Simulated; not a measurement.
Results of a calculation; reference values are marked as such.
Kinetic energies: the exact non-interacting value of the Kohn-Sham orbitals and orbital-free approximations, as 100 (|E| - |E exact|)/|E exact|, negative where the magnitude is too small. Species: Ru3+ [Kr] 4d5; Pd [Kr] 4d10; Sr [Kr] 5s2. Level of theory: non-relativistic Kohn-Sham, LDA (Slater exchange, Perdew-Wang correlation), spin-polarised, spherical densities, point nucleus (a radial shooting solver on a logarithmic mesh with Libxc functionals). Every spin shell is full or empty, so the densities are truly spherical. Functionals are evaluated on that one density, not self-consistently.

| functional | Ru3+ | Pd | Sr |
|---|---|---|---|
| exact (hartree) | 4434.21 | 4932.23 | 3126.99 |
| Thomas-Fermi | -5.49 | -5.43 | -5.77 |
| von Weizsacker | -56.65 | -57.34 | -54.54 |
| TF + vW | +37.86 | +37.23 | +39.70 |
| TF + vW/9 | -0.68 | -0.69 | -0.71 |
| TF + vW/5 | +3.18 | +3.10 | +3.33 |
| LC94 | +0.07 | +0.06 | +0.05 |
| APBEK | +0.14 | +0.12 | +0.12 |
| revAPBEK | +0.33 | +0.31 | +0.33 |
| Thakkar | -0.52 | -0.55 | -0.49 |
| Pearson | -0.96 | -0.95 | -1.03 |
| LKT | +20.17 | +19.77 | +21.29 |
| PG1 | +15.88 | +15.55 | +16.79 |
| DePristo-Kress | -0.07 | -0.09 | -0.08 |

Time and hardware: 3 timed runs behind this took 0.27 to 0.31 s of wall time each, on one thread of Arm Neoverse N1. The hosts were shared, so the times are rough.
